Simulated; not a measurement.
BBrClH3Si, SMILES `Cl[SiH2]BBr`. Charge 0, multiplicity 1.

```xyz
7

Cl   -1.714   -1.840    0.045
Si   -0.612   -0.167    0.536
B     0.849    0.175   -0.800
Br    1.939    1.698   -0.494
H    -0.028   -0.382    1.885
H    -1.538    0.993    0.591
H     1.104   -0.477   -1.763
```

Question: List the harmonic frequencies (cm⁻¹, unscaled) at PBE0-D4/def2-TZVP. (Estimate.)

Answer: Computed: 30, 96, 165, 380, 540, 608, 668, 750, 760, 821, 919, 1020, 2223, 2230, 2670.

Question: Is this a minimum?

Answer: Yes, all 15 modes are real.

Question: Give the ideal-gas thermochemistry at 298.15 K and 1 bar (rigid rotor, harmonic oscillator; point group Cs, symmetry number 1).

Answer: Zero-point energy 83.0 kJ/mol; H(298) − E = 101.8 kJ/mol; entropy 352.6 J/(mol·K), of which translation 171.9, rotation 117.5, vibration 63.2; G(298) − E = -3.3 kJ/mol. Modes under 100 cm⁻¹ are hindered rotations or soft bends, so the harmonic entropy is rough.

Question: And at 400, 500, 600, 800 and 1000 K?

Answer: 
| T (K) | H − E (kJ/mol) | S (J/mol/K) | G − E (kJ/mol) |
| --- | --- | --- | --- |
| 400 | 111.6 | 380.8 | -40.7 |
| 500 | 122.4 | 404.8 | -80.0 |
| 600 | 134.0 | 425.9 | -121.6 |
| 800 | 158.9 | 461.7 | -210.4 |
| 1000 | 185.6 | 491.4 | -305.8 |

Wall times of runs on this molecule (7 atoms): PBE0-D4/def2-TZVP relaxation, 16 s; PBE0-D4/def2-TZVP vibrational analysis, 1.7 min. They ran on 2 threads of Intel Xeon Platinum 8581C. The hosts were shared, so the times are rough. The program was a development build.
